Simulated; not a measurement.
The same path of C3H5Ga (9 atoms, charge 0, multiplicity 1) was run twice with different band settings. Lost on the way: C2–Ga3, Ga3–H6. Made: C2–H6.

Theory: RKS B3LYP-D4/def2-SVP.

Relaxed end points:

```xyz
9
Properties=species:S:1:pos:R:3
C 1.591 0.803 -2.129
C 0.979 0.733 -1.074
Ga 0.013 0.629 0.594
C -1.037 -0.993 0.981
H 2.132 0.870 -3.057
H 0.106 1.872 1.546
H -0.599 -1.880 0.498
H -1.129 -1.172 2.063
H -2.056 -0.861 0.577
```

```xyz
9
Properties=species:S:1:pos:R:3
C 0.926 0.747 -1.194
C 1.251 1.751 -0.594
Ga -0.335 0.611 1.574
C -0.915 -1.146 0.632
H 0.629 -0.145 -1.714
H 1.571 2.657 -0.114
H -0.063 -1.778 0.323
H -1.520 -1.734 1.346
H -1.544 -0.964 -0.259
```

Common settings: movable images 5; climbing image yes; optimiser quadratic models (default); start path through a guess of the saddle point; force threshold 0.05 eV/Å; iteration limit 60; end points relaxed.

| run | spring |
| --- | --- |
| 1 | 5.0 eV/Å² |
| 2 | 50.0 eV/Å² |

Question: What does each run give, and how far can it be trusted?

Answer: Run 1: converged after 20 iterations, highest image 2.642 eV above the first end. Neighbouring images differ by up to 2.3 eV, so the band resolves the path poorly. A vibrational analysis at the climbing image gives one clearly imaginary mode, 1034i cm⁻¹: a first-order saddle point.
Run 2: converged after 28 iterations, highest image 2.642 eV above the first end. Neighbouring images differ by up to 2.3 eV, so the band resolves the path poorly. Another band between the same ends (5 images) ends at a top of the same energy, where a vibrational analysis finds 1 clearly imaginary mode.
The orbitals stay closed-shell, which can raise the energy where a bond breaks towards radicals; this wasn't checked here.

Wall time of the runs: B3LYP-D4/def2-SVP relaxation (2 runs, 9 atoms), 4.4 to 25 s each; B3LYP-D4/def2-SVP vibrational analysis, 34 s; B3LYP-D4/def2-SVP path search (2 runs, 9 atoms), 90 s to 2 min each. They ran on 2 threads of AMD EPYC 9R45 (Zen 5). Launch command: `dft run input.yaml --threads 2 --pin off --max-ram 3072MiB --backend cpu --events-out ev --progress --plain --runs-dir out`. This isn't a like-for-like benchmark. The hosts were shared, so the times are rough. The program was a development build.
